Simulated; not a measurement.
Results of a calculation; reference values are marked as such.
Q: Coulomb parameter of the 6d shell of the hassium ion Hs+ in the model configuration [Rn] 5f14 6d5.5 7s1.5, as a second difference U = [E(n + 0.25) + E(n - 0.25) - 2 E(n)] / (0.25)^2 with all orbitals relaxed. "Bare": the charge of the atom changes with n. "Screened": the 7s shell takes up the change at fixed total charge, which measures U(6d,6d) + U(7s,7s) - 2 U(6d,7s). Level of theory: Dirac Kohn-Sham, PBE, spin-unpolarised, spherical densities, point nucleus; open shells are shared between the two j in proportion to 2j + 1 (a radial shooting solver on a logarithmic mesh with Libxc functionals). Estimate both.

A: U(bare) = 9.466 eV, U(screened by 7s) = 0.389 eV.

Run times: 5 timed runs behind this took 0.22 s of wall time each, on one thread (processor not recorded).
